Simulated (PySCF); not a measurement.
Ga(OH)3(NH3) (GaH6NO3), SMILES N.[OH][Ga]([OH])[OH] (of its parts, which are bonded in the computed structure), neutral, multiplicity 1.

Coordinates come from a B3LYP-D3(BJ)/def2-SVP optimisation. The structure was generated by enumeration; whether it is a known compound was not checked. Other conformers were not sampled.

These are B3LYP-D3(BJ)/def2-SVP run with PySCF 2.14.0 values and carry that method's errors.

Frequencies are harmonic and unscaled.

Modes within 1.5 cm⁻¹ of each other (mostly degenerate sets) share a row, with their intensities summed.

```
mode   ν (cm⁻¹)  IR (km/mol)  moving atoms (share of kinetic energy)
-----  --------  -----------  --------------------------------------
1–2          72         29.7                  O 51 %, H 24 %, N 22 %
3–5         158         61.1                                  H 98 %
6           207        110.5                         O 62 %, Ga 23 %
7–8         216         41.0                          H 66 %, O 29 %
9           253         92.8                                  H 88 %
10          388         53.1                 N 58 %, H 24 %, Ga 17 %
11–12       607         26.5                          H 76 %, N 17 %
13          628         16.6                                  O 96 %
14–15       688        264.7                         O 69 %, Ga 25 %
16          794          3.3                                  H 92 %
17–18       809        295.2                           H 89 %, O 9 %
19         1144        210.9                          H 82 %, N 18 %
20–21      1614         46.2                                  H 95 %
22         3460         15.5                                  H 98 %
23–24      3593        106.0                           H 92 %, N 8 %
25–27      3856        110.9                                  H 94 %
```
